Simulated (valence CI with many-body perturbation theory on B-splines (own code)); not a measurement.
## Forbidden lines of Mt LIX

Method: configuration interaction combined with many-body perturbation theory (CI+MBPT): five valence electrons over a frozen Dirac-Fock core [Kr] 4d10, radial functions for each j: 7 s, 7 p, 7 d, 7 f, 4 g, 2 h, with the one-electron correlation potential Σ1, the two-electron term Σ2, the three-electron term Σ3, Breit, model QED; selected CI, second order for the rest, scaled by the run's own slope (own B-spline code, finite nucleus).

The last digits are not significant, and no measured levels were compared; by estimate large intervals hold to a few tenths of a per cent, small ones and those within an open d or f shell to about a per cent. Among the levels kept, up to 960 cm⁻¹ of a level comes from second order outside the variational space, and about a tenth of that is noise between levels of different J, which matters for small intervals. Only levels of the ground parity were solved; by the run's estimate the other parity begins above the list, which can be wrong where configurations are misplaced. The start configuration was taken from a lighter ion of the sequence.

Lines 51 to 100 of 120 in falling wavelength, among levels below 1556000 cm⁻¹, chosen from the decays that carry over 1 % of a level's rate. Wavelengths and rates use the calculated energies. Electric multipoles are in the length gauge, E1 and E2 with the static RPA response of the core. Weak lines are less certain than strong ones. Lines between different terms over intervals too small for the method are left out, as are lines whose strength nearly cancels. Branching is blank where the lifetime is uncertain.

Levels are named by their leading jj configuration (3d3/2^4 stands for four electrons in 3d with j = 3/2), which in mixed levels can hold well under half, so a name can repeat and another be missing. Letters in brackets count levels of one name in rising energy.

```tsv
λ vac (Å)	Upper	Lower	Type	A (s⁻¹)	Branch %
406.3	(4f5/2^3 4f7/2^2) J=11/2 [a]	(4f5/2^4 4f7/2) J=11/2 [a]	M1	2.07e+05	35.7
404.4	(4f5/2^3 4f7/2^2) J=13/2 [a]	(4f5/2^4 4f7/2) J=13/2	M1	3.17e+05	62.6
404.3	(4f5/2^3 4f7/2^2) J=11/2 [b]	(4f5/2^4 4f7/2) J=9/2 [b]	M1	1.44e+04	
396.8	(4f5/2^3 4f7/2^2) J=7/2 [b]	(4f5/2^4 4f7/2) J=7/2 [b]	M1	6.83e+04	16.2
394.2	(4f5/2^3 4f7/2^2) J=13/2 [a]	(4f5/2^4 4f7/2) J=11/2 [a]	M1	1.75e+05	34.6
393.0	(4f5/2^3 4f7/2^2) J=5/2 [c]	(4f5/2^4 4f7/2) J=5/2 [b]	M1	4.35e+04	18.8
391.6	(4f5/2^3 4f7/2^2) J=9/2 [b]	(4f5/2^4 4f7/2) J=7/2 [b]	M1	9.97e+04	21.8
388.4	(4f5/2^4 4f7/2) J=7/2 [c]	(4f5/2^4 4f7/2) J=5/2 [a]	M1	2.63e+03	8.3
387.0	(4f5/2^4 4f7/2) J=7/2 [a]	(4f5/2^5) J=5/2	M1	6.26e+05	100.0
386.0	(4f5/2^3 4f7/2^2) J=11/2 [a]	(4f5/2^4 4f7/2) J=9/2 [a]	M1	3.44e+05	59.3
378.0	(4f5/2^3 4f7/2^2) J=15/2 [a]	(4f5/2^4 4f7/2) J=15/2	M1	4.90e+05	88.7
377.0	(4f5/2^3 4f7/2^2) J=9/2 [d]	(4f5/2^4 4f7/2) J=9/2 [b]	M1	1.72e+04	3.6
376.2	(4f5/2^3 4f7/2^2) J=11/2 [c]	(4f5/2^4 4f7/2) J=9/2 [b]	M1	1.29e+05	28.2
373.1	(4f5/2^3 4f7/2^2) J=9/2 [c]	(4f5/2^4 4f7/2) J=7/2 [b]	M1	1.92e+05	61.4
368.9	(4f5/2^4 4f7/2) J=7/2 [c]	(4f5/2^4 4f7/2) J=7/2 [a]	M1	1.59e+03	5.0
367.6	(4f5/2^4 4f7/2) J=5/2 [a]	(4f5/2^5) J=5/2	M1	5.36e+05	100.0
364.4	(4f5/2^3 4f7/2^2) J=3/2 [a]	(4f5/2^4 4f7/2) J=1/2	M1	4.55e+05	57.1
360.6	(4f5/2^3 4f7/2^2) J=1/2 [a]	(4f5/2^4 4f7/2) J=1/2	M1	1.25e+05	15.0
358.4	(4f5/2^3 4f7/2^2) J=13/2 [a]	(4f5/2^4 4f7/2) J=15/2	M1	5.76e+03	1.1
356.5	(4f5/2^4 4f7/2) J=3/2 [a]	(4f5/2^5) J=5/2	M1	3.27e+05	100.0
355.7	(4f5/2^3 4f7/2^2) J=5/2 [a]	(4f5/2^4 4f7/2) J=3/2 [a]	M1	3.45e+05	28.6
355.1	(4f5/2^3 4f7/2^2) J=17/2 [a]	(4f5/2^4 4f7/2) J=15/2	M1	3.89e+05	100.0
353.7	(4f5/2^3 4f7/2^2) J=15/2 [b]	(4f5/2^4 4f7/2) J=13/2	M1	2.58e+05	99.7
345.2	(4f5/2^3 4f7/2^2) J=5/2 [a]	(4f5/2^4 4f7/2) J=5/2 [a]	M1	4.62e+05	38.3
344.4	(4f5/2^3 4f7/2^2) J=9/2 [a]	(4f5/2^4 4f7/2) J=7/2 [a]	M1	1.04e+06	91.9
343.9	(4f5/2^3 4f7/2^2) J=9/2 [d]	(4f5/2^4 4f7/2) J=7/2 [b]	M1	5.83e+04	12.1
342.6	(4f5/2^3 4f7/2^2) J=7/2 [b]	(4f5/2^4 4f7/2) J=9/2 [a]	M1	3.24e+05	76.9
340.9	(4f5/2^3 4f7/2^2) J=11/2 [b]	(4f5/2^4 4f7/2) J=13/2	M1	2.87e+04	
340.4	(4f5/2^3 4f7/2^2) J=13/2 [b]	(4f5/2^4 4f7/2) J=13/2	M1	6.39e+04	22.2
339.2	(4f5/2^3 4f7/2^2) J=3/2 [a]	(4f5/2^4 4f7/2) J=3/2 [a]	M1	2.66e+05	33.4
339.1	(4f5/2^3 4f7/2^2) J=9/2 [c]	(4f5/2^4 4f7/2) J=11/2 [a]	M1	8.05e+04	25.8
338.8	(4f5/2^3 4f7/2^2) J=9/2 [b]	(4f5/2^4 4f7/2) J=9/2 [a]	M1	1.80e+05	39.2
335.9	(4f5/2^3 4f7/2^2) J=1/2 [a]	(4f5/2^4 4f7/2) J=3/2 [a]	M1	7.05e+05	84.9
335.9	(4f5/2^3 4f7/2^2) J=5/2 [c]	(4f5/2^4 4f7/2) J=7/2 [b]	M1	6.92e+04	29.8
333.7	(4f5/2^3 4f7/2^2) J=7/2 [a]	(4f5/2^4 4f7/2) J=5/2 [a]	M1	6.14e+05	65.3
333.6	(4f5/2^3 4f7/2^2) J=11/2 [b]	(4f5/2^4 4f7/2) J=11/2 [a]	M1	1.37e+05	
333.1	(4f5/2^3 4f7/2^2) J=13/2 [b]	(4f5/2^4 4f7/2) J=11/2 [a]	M1	1.63e+04	5.7
332.3	(4f5/2^4 4f7/2) J=1/2	(4f5/2^5) J=5/2	E2	6.97e+01	16.7
331.8	(4f5/2^3 4f7/2^2) J=13/2 [c]	(4f5/2^4 4f7/2) J=13/2	M1	3.14e+03	1.8
329.7	(4f5/2^3 4f7/2^2) J=5/2 [a]	(4f5/2^4 4f7/2) J=7/2 [a]	M1	3.92e+05	32.5
329.6	(4f5/2^3 4f7/2^2) J=3/2 [a]	(4f5/2^4 4f7/2) J=5/2 [a]	M1	6.81e+04	8.5
324.9	(4f5/2^3 4f7/2^2) J=13/2 [c]	(4f5/2^4 4f7/2) J=11/2 [a]	M1	1.49e+05	83.4
324.9	(4f5/2^3 4f7/2^2) J=9/2 [c]	(4f5/2^4 4f7/2) J=9/2 [a]	M1	1.32e+04	4.2
319.8	(4f5/2^3 4f7/2^2) J=11/2 [b]	(4f5/2^4 4f7/2) J=9/2 [a]	M1	2.30e+04	
319.2	(4f5/2^3 4f7/2^2) J=7/2 [a]	(4f5/2^4 4f7/2) J=7/2 [a]	M1	2.28e+05	24.3
316.1	(4f5/2^3 4f7/2^2) J=19/2	(4f5/2^4 4f7/2) J=15/2	E2	1.76e+01	3.3
314.8	(4f5/2^3 4f7/2^2) J=9/2 [d]	(4f5/2^4 4f7/2) J=11/2 [a]	M1	2.04e+05	42.4
314.8	(4f5/2^4 4f7/2) J=9/2 [a]	(4f5/2^5) J=5/2	E2	4.42e+01	1.2
314.3	(4f5/2^3 4f7/2^2) J=11/2 [c]	(4f5/2^4 4f7/2) J=11/2 [a]	M1	3.76e+04	8.2
313.1	(4f5/2^3 4f7/2^2) J=5/2 [b]	(4f5/2^4 4f7/2) J=3/2 [a]	M1	1.73e+05	22.9
```

Cost: the calculation behind this took 6 min on one thread of Intel Xeon at 2.3 GHz. The host was shared, so the time is rough.
